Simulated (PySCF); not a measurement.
C3H9O2Si, charge -1, singlet, at a GFN2-xTB geometry (a state made from the parent by changing its charge) (in this run its highest filled SCF level lies above zero, so its values depend strongly on the basis, on diffuse functions most of all), with bond 15-5 at 1.3 times its length; PySCF with B3LYP/STO-3G.

PySCF was given this input:
```python
from pyscf import gto, scf, dft

mol = gto.M(
    atom='''
C     2.254486    0.051206   -0.173814
O     1.077591   -0.591646   -0.463472
Si   -0.354989    0.031936    0.224134
C    -0.940973    1.344833   -1.067991
C    -1.513292   -1.457061   -0.104395
O    -0.218049    0.544076    1.671027
H     2.285903    0.365710    0.875446
H     3.099444   -0.623487   -0.370330
H     2.384794    0.953634   -0.793105
H    -1.953180    1.675169   -0.844180
H    -0.934258    0.974354   -2.091296
H    -0.301746    2.225858   -1.034066
H    -1.304635   -2.267005    0.589039
H    -2.543519   -1.148820    0.059494
H    -1.418821   -1.975442   -1.414424
''',
    basis='sto-3g',
    charge=-1,
    spin=0,
    verbose=4,
)

mf = dft.RKS(mol)
mf.xc = 'b3lyp'
mf.diis_space = 2
mf.kernel()
```

### Question
Predict the main parts of the log of this PySCF run.

### Answer

```
PySCF version 2.14.0

[INPUT] verbose = 4
[INPUT] num. atoms = 15
[INPUT] num. electrons = 58
[INPUT] charge = -1
[INPUT] spin (= nelec alpha-beta = 2S) = 0
[INPUT] symmetry False subgroup None
[INPUT] Mole.unit = angstrom
[INPUT] Symbol           X                Y                Z      unit          X                Y                Z       unit  Magmom
[...]
nuclear repulsion = 322.594236155007
number of shells = 29
number of NR pGTOs = 129
number of NR cGTOs = 43
basis = sto-3g
ecp = {}

******** <class 'pyscf.dft.rks.RKS'> ********
method = RKS
initial guess = minao
damping factor = 0
level_shift factor = 0
DIIS = <class 'pyscf.scf.diis.CDIIS'>
diis_start_cycle = 1
diis_space = 2
diis_damp = 0
SCF conv_tol = 1e-09
SCF conv_tol_grad = None
SCF max_cycles = 50
direct_scf = True
direct_scf_tol = 1e-13
XC library pyscf.dft.libxc version 7.1.2
    S. Lehtola, C. Steigemann, M. J. T. Oliveira, and M. A. L. Marques,  SoftwareX 7, 1–5 (2018)
XC functionals = b3lyp
    P. J. Stephens, F. J. Devlin, C. F. Chabalowski, and M. J. Frisch,  J. Phys. Chem. 98, 11623 (1994)
radial grids:
    Treutler-Ahlrichs [JCP 102, 346 (1995); DOI:10.1063/1.469408] (M4) radial grids

becke partition: Becke, JCP 88, 2547 (1988); DOI:10.1063/1.454033
pruning grids: <function nwchem_prune>
grids dens level: 3
symmetrized grids: False
atomic radii adjust function: <function treutler_atomic_radii_adjust>
small_rho_cutoff = 0
Set gradient conv threshold to 3.16228e-05
Initial guess from minao.
tot grids = 177976
init E= -552.983152223987
[...]
cycle= 1 E= -552.313314187002  delta_E= 0.67  |g|= 0.863  |ddm|= 4.62
[...]
cycle= 2 E= -549.484583697387  delta_E= 2.83  |g|= 2.92  |ddm|= 5.69
[...]
cycle= 3 E= -552.565298771259  delta_E= -3.08  |g|= 0.531  |ddm|= 4.85
[...]
cycle= 4 E= -552.582722426952  delta_E= -0.0174  |g|= 0.46  |ddm|= 1.37
[...]
cycle= 5 E= -552.64654330685  delta_E= -0.0638  |g|= 0.13  |ddm|= 0.704
[...]
cycle= 6 E= -552.634614329579  delta_E= 0.0119  |g|= 0.223  |ddm|= 0.585
[...]
cycle= 7 E= -552.652041562743  delta_E= -0.0174  |g|= 0.0315  |ddm|= 0.386
[...]
cycle= 8 E= -552.652013716309  delta_E= 2.78e-05  |g|= 0.0321  |ddm|= 0.0872
[...]
cycle= 9 E= -552.652219536027  delta_E= -0.000206  |g|= 0.0207  |ddm|= 0.0696
[...]
cycle= 10 E= -552.652158448867  delta_E= 6.11e-05  |g|= 0.0253  |ddm|= 0.0684
[...]
cycle= 11 E= -552.652345065598  delta_E= -0.000187  |g|= 0.00694  |ddm|= 0.0378
[...]
cycle= 12 E= -552.652320703681  delta_E= 2.44e-05  |g|= 0.0109  |ddm|= 0.0275
[...]
cycle= 13 E= -552.652355905603  delta_E= -3.52e-05  |g|= 0.0041  |ddm|= 0.0217
[...]
cycle= 14 E= -552.652357011556  delta_E= -1.11e-06  |g|= 0.00366  |ddm|= 0.0108
[...]
cycle= 15 E= -552.652359997464  delta_E= -2.99e-06  |g|= 0.00193  |ddm|= 0.00611
[...]
cycle= 16 E= -552.652357090094  delta_E= 2.91e-06  |g|= 0.00355  |ddm|= 0.00858
[...]
cycle= 17 E= -552.652361080279  delta_E= -3.99e-06  |g|= 0.000755  |ddm|= 0.006
[...]
cycle= 18 E= -552.652361035441  delta_E= 4.48e-08  |g|= 0.000823  |ddm|= 0.0022
[...]
cycle= 19 E= -552.652361176142  delta_E= -1.41e-07  |g|= 0.000519  |ddm|= 0.00176
[...]
cycle= 20 E= -552.652361143598  delta_E= 3.25e-08  |g|= 0.000615  |ddm|= 0.0017
[...]
cycle= 21 E= -552.652361253395  delta_E= -1.1e-07  |g|= 0.000187  |ddm|= 0.000942
[...]
cycle= 22 E= -552.652361231897  delta_E= 2.15e-08  |g|= 0.000313  |ddm|= 0.000769
[...]
cycle= 23 E= -552.652361261637  delta_E= -2.97e-08  |g|= 0.000108  |ddm|= 0.000608
[...]
cycle= 24 E= -552.652361262181  delta_E= -5.44e-10  |g|= 9.92e-05  |ddm|= 0.000287
[...]
cycle= 25 E= -552.652361264348  delta_E= -2.17e-09  |g|= 5.62e-05  |ddm|= 0.000172
[...]
cycle= 26 E= -552.652361262172  delta_E= 2.18e-09  |g|= 9.91e-05  |ddm|= 0.000242
[...]
cycle= 27 E= -552.65236126526  delta_E= -3.09e-09  |g|= 2.18e-05  |ddm|= 0.000166
[...]
cycle= 28 E= -552.652361265191  delta_E= 6.98e-11  |g|= 2.57e-05  |ddm|= 6.64e-05
[...]
Extra cycle  E= -552.652361264935  delta_E= 2.55e-10  |g|= 3.75e-05  |ddm|= 9.71e-05
converged SCF energy = -552.652361264935
```
